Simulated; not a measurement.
Reaction (cleavage of the Ge–Si bond): `NC[SiH2][GeH3]` + `[GeH3][SeH]` → `[GeH3][Se][GeH3]` + `NC[SiH3]`

Gas-phase electronic energies from the program, PBE0-D4/def2-TZVP geometries. CCSD(T)/CBS is the MP2 limit (def2-TZVPP, def2-QZVPP) plus CCSD(T) − MP2 in def2-TZVPP, frozen cores. For Ge, Se outer-core shells are correlated without core-valence functions, which leaves a few kJ/mol of doubt a bond. Scalar relativity is left out up to krypton. Each species was taken in one conformer, which may not be the lowest.

| level | ΔE (kJ/mol) |
| --- | --- |
| CCSD/def2-TZVPP | -44.9 |
| CCSD/CBS(def2) | -45.5 |

Question: What does CCSD(T)/CBS give? (Estimate.)

Answer: The calculation gave: -45.0 kJ/mol. The listed levels differ from it by 0.1, -0.5 kJ/mol.

Largest T1 diagnostic among the species: 0.011.

From PBE to PBE0 (25 % exact exchange), in def2-TZVPP and without D4, ΔE moves by −4.1 kJ/mol. In def2-TZVPP, CCSD(T) changes the Hartree–Fock value by +13.9 kJ/mol (the triples alone add +0.5 kJ/mol) and MP2 changes it by +6.4 kJ/mol.

CCSD(T)/CBS has its own doubt, a few kJ/mol and more with outer-core shells, so smaller differences from it don't rank the levels.

Wall-clock times of runs on species here (6 to 13 atoms): PBE0-D4/def2-TZVPP single point (4 runs), 1.9 to 4.2 s each; CCSD(T)/def2-TZVPP single point (4 runs), 31 s to 4.7 min each. They ran on 2 to 4 threads of various Arm Neoverse processors. The hosts were shared with other jobs. The program was a development build.
